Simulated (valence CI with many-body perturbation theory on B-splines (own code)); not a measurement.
# Cf⁸⁵⁺: electric-dipole lines

Computed by configuration interaction combined with many-body perturbation theory (CI+MBPT): three valence electrons over a frozen Dirac-Fock core [Ne], radial functions for each j: 11 s, 11 p, 10 d, 8 f, 5 g, 2 h, with the one-electron correlation potential Σ1 (screened to all orders), the two-electron term Σ2, the three-electron term Σ3, Breit, model QED; selected single and double excitations, second order for the rest, scaled by the run's own slope (own B-spline code, finite nucleus).

No measured spectrum was set against this ion. As an estimate, large intervals hold to a few tenths of a per cent, small ones and those within an open d or f shell to about a per cent.

Lines 201 to 250 of 585 in falling wavelength, among levels below 6818.8 eV, chosen from the strongest by gf and those to the six lowest levels. Wavelengths and rates use the calculated energies. Electric multipoles are in the length gauge, E1 and E2 with the static RPA response of the core. Weak lines are less certain than strong ones. Lines between different terms over intervals too small for the method are left out, as are lines whose strength nearly cancels. The highest levels of a list are the least certain.

Levels are named by their leading jj configuration (3d3/2^4 stands for four electrons in 3d with j = 3/2), which in mixed levels can hold well under half, so a name can repeat and another be missing. Letters in brackets count levels of one name in rising energy.

| λ vac (nm) | Upper | Lower | A (s⁻¹) | log gf | Branch % |
| --- | --- | --- | --- | --- | --- |
| 1.887 | (3d5/2^3) J=5/2 | (3p3/2 3d5/2^2) J=7/2 [a] | 4.44e+11 | -0.85 | 10.7 |
| 1.877 | (3p3/2 3d5/2^2) J=3/2 [b] | (3p3/2^2 3d5/2) J=1/2 | 5.17e+11 | -0.96 | 1.6 |
| 1.867 | (3s 3p1/2 3d5/2) J=5/2 [b] | (3s 3p1/2 3p3/2) J=3/2 [a] | 5.72e+09 | -2.75 | 0.5 |
| 1.856 | (3s 3p1/2 3d5/2) J=3/2 | (3s 3p1/2 3p3/2) J=3/2 [a] | 1.14e+11 | -1.63 | 4.6 |
| 1.043 | (3s^2 3p3/2) J=3/2 | (3s 3p1/2^2) J=1/2 | 1.40e+10 | -3.04 | 48.8 |
| 0.7432 | (3p3/2^2 3d5/2) J=7/2 | (3s 3p3/2 3d5/2) J=5/2 [b] | 8.66e+12 | -0.24 | 14.7 |
| 0.7427 | (3p3/2 3d3/2 3d5/2) J=9/2 [a] | (3s 3d3/2 3d5/2) J=7/2 [b] | 1.55e+12 | -0.89 | 3.1 |
| 0.7389 | (3p3/2 3d3/2 3d5/2) J=7/2 [a] | (3s 3d3/2 3d5/2) J=7/2 [b] | 3.27e+12 | -0.67 | 6.3 |
| 0.7361 | (3s 3p1/2 3p3/2) J=3/2 [a] | (3s^2 3p1/2) J=1/2 | 2.38e+11 | -2.11 | 93.0 |
| 0.7357 | (3p3/2 3d3/2 3d5/2) J=3/2 [a] | (3s 3d3/2 3d5/2) J=3/2 [b] | 5.98e+12 | -0.71 | 11.1 |
| 0.7356 | (3p3/2 3d5/2^2) J=5/2 [a] | (3s 3d5/2^2) J=3/2 | 9.51e+12 | -0.33 | 31.1 |
| 0.7356 | (3s 3p3/2 3d3/2) J=5/2 [b] | (3s^2 3d3/2) J=3/2 | 1.96e+12 | -1.02 | 4.0 |
| 0.7355 | (3p3/2 3d3/2 3d5/2) J=5/2 [b] | (3s 3d3/2 3d5/2) J=3/2 [b] | 4.27e+12 | -0.68 | 8.1 |
| 0.7351 | (3p3/2^2 3d3/2) J=1/2 | (3s 3p3/2 3d3/2) J=1/2 [b] | 1.63e+13 | -0.58 | 19.5 |
| 0.7338 | (3p3/2^2 3d5/2) J=1/2 | (3s 3p3/2 3d5/2) J=3/2 [b] | 1.49e+13 | -0.62 | 24.2 |
| 0.7329 | (3s 3p3/2 3d5/2) J=5/2 [a] | (3s^2 3d5/2) J=5/2 | 5.16e+12 | -0.60 | 76.1 |
| 0.7327 | (3p1/2 3p3/2 3d5/2) J=7/2 [a] | (3s 3p1/2 3d5/2) J=5/2 [b] | 1.62e+12 | -0.98 | 7.2 |
| 0.7320 | (3p3/2 3d5/2^2) J=5/2 [a] | (3s 3d5/2^2) J=7/2 | 8.31e+12 | -0.40 | 27.1 |
| 0.7312 | (3p3/2 3d3/2 3d5/2) J=5/2 [a] | (3s 3d3/2 3d5/2) J=5/2 [b] | 6.59e+12 | -0.50 | 12.4 |
| 0.7309 | (3p3/2 3d5/2^2) J=7/2 [a] | (3s 3d5/2^2) J=7/2 | 5.53e+12 | -0.45 | 18.6 |
| 0.7306 | (3p3/2 3d3/2 3d5/2) J=5/2 [b] | (3s 3d3/2 3d5/2) J=5/2 [b] | 7.69e+12 | -0.43 | 14.5 |
| 0.7304 | (3p3/2^2 3d5/2) J=7/2 | (3s 3p3/2 3d5/2) J=7/2 [b] | 7.38e+12 | -0.33 | 12.5 |
| 0.7302 | (3p3/2^2 3d5/2) J=9/2 | (3s 3p3/2 3d5/2) J=7/2 [b] | 3.06e+13 | 0.39 | 53.0 |
| 0.7300 | (3p3/2 3d3/2 3d5/2) J=9/2 [a] | (3s 3d3/2 3d5/2) J=7/2 [a] | 1.40e+13 | 0.05 | 27.8 |
| 0.7299 | (3p3/2^2 3d3/2) J=7/2 | (3s 3p3/2 3d3/2) J=5/2 [c] | 4.92e+13 | 0.50 | 62.2 |
| 0.7294 | (3s 3p3/2^2) J=5/2 | (3s^2 3p3/2) J=3/2 | 1.00e+13 | -0.32 | 99.4 |
| 0.7290 | (3p3/2 3d5/2^2) J=9/2 | (3s 3d5/2^2) J=7/2 | 1.06e+13 | -0.07 | 34.6 |
| 0.7288 | (3p1/2 3p3/2^2) J=3/2 | (3s 3p1/2 3p3/2) J=1/2 | 1.42e+13 | -0.35 | 44.0 |
| 0.7286 | (3p3/2^2 3d3/2) J=3/2 [a] | (3s 3p3/2 3d3/2) J=3/2 [b] | 8.70e+12 | -0.56 | 10.4 |
| 0.7278 | (3p3/2 3d3/2 3d5/2) J=11/2 | (3s 3d3/2 3d5/2) J=9/2 | 4.30e+13 | 0.61 | 91.2 |
| 0.7276 | (3p1/2 3p3/2 3d5/2) J=3/2 [a] | (3s 3p1/2 3d5/2) J=3/2 | 1.11e+13 | -0.45 | 59.1 |
| 0.7276 | (3p3/2 3d3/2 3d5/2) J=7/2 [b] | (3s 3d3/2 3d5/2) J=5/2 [b] | 1.93e+13 | 0.09 | 37.9 |
| 0.7273 | (3p3/2 3d3/2 3d5/2) J=7/2 [b] | (3s 3d3/2 3d5/2) J=7/2 [b] | 1.44e+13 | -0.04 | 28.3 |
| 0.7270 | (3p3/2 3d5/2^2) J=5/2 [a] | (3s 3d5/2^2) J=5/2 | 1.12e+13 | -0.27 | 36.6 |
| 0.7265 | (3p3/2 3d3/2^2) J=5/2 | (3s 3d3/2^2) J=5/2 | 6.19e+12 | -0.53 | 8.4 |
| 0.7265 | (3p3/2^2 3d5/2) J=1/2 | (3s 3p3/2 3d5/2) J=1/2 | 6.50e+12 | -0.99 | 10.6 |
| 0.7265 | (3p3/2 3d3/2^2) J=7/2 | (3s 3d3/2^2) J=5/2 | 5.04e+13 | 0.50 | 70.2 |
| 0.7264 | (3p1/2 3p3/2 3d5/2) J=7/2 [a] | (3s 3p1/2 3d5/2) J=7/2 | 2.23e+12 | -0.85 | 9.8 |
| 0.7260 | (3s 3p3/2 3d3/2) J=5/2 [a] | (3s 3p1/2 3p3/2) J=3/2 [b] | 6.69e+12 | -0.50 | 54.7 |
| 0.7259 | (3p3/2 3d5/2^2) J=7/2 [a] | (3s 3d5/2^2) J=5/2 | 2.09e+13 | 0.12 | 70.5 |
| 0.7252 | (3s 3p3/2 3d5/2) J=3/2 [a] | (3s^2 3d5/2) J=5/2 | 3.44e+12 | -0.97 | 63.9 |
| 0.7250 | (3p3/2 3d5/2^2) J=11/2 | (3s 3d5/2^2) J=9/2 | 2.74e+13 | 0.41 | 97.4 |
| 0.7248 | (3p1/2 3p3/2 3d3/2) J=5/2 [b] | (3s 3p1/2 3d3/2) J=3/2 [b] | 1.52e+13 | -0.14 | 38.2 |
| 0.7247 | (3s 3p1/2 3d3/2) J=3/2 [a] | (3s 3p1/2^2) J=1/2 | 1.25e+11 | -2.40 | 78.4 |
| 0.7245 | (3p1/2 3p3/2 3d5/2) J=5/2 [a] | (3s 3p1/2 3d5/2) J=5/2 [b] | 7.79e+12 | -0.43 | 61.4 |
| 0.7244 | (3p3/2 3d3/2 3d5/2) J=5/2 [c] | (3s 3d3/2 3d5/2) J=3/2 [b] | 8.63e+12 | -0.39 | 16.1 |
| 0.7240 | (3p3/2^2 3d3/2) J=5/2 | (3s 3p3/2 3d3/2) J=3/2 [b] | 3.15e+13 | 0.17 | 38.7 |
| 0.7237 | (3p1/2 3p3/2 3d5/2) J=9/2 | (3s 3p1/2 3d5/2) J=7/2 | 8.97e+12 | -0.15 | 97.5 |
| 0.7233 | (3p3/2 3d5/2^2) J=3/2 [a] | (3s 3d5/2^2) J=1/2 | 1.53e+13 | -0.32 | 49.1 |
| 0.7233 | (3p3/2^2 3d3/2) J=1/2 | (3s 3p3/2 3d3/2) J=3/2 [b] | 6.48e+12 | -0.99 | 7.7 |

**Question.** How does gf follow from A for the line at 0.7273 nm?

**Answer.** gf = 1.4992 × (2J+1)_upper × A / σ², with σ = 13749399 cm⁻¹ and 2J+1 = 8: gf = 0.914.

Time and hardware: the run behind this took 63 s of wall time on one thread of Arm Neoverse V1. The host was shared with other jobs, which can slow a run.
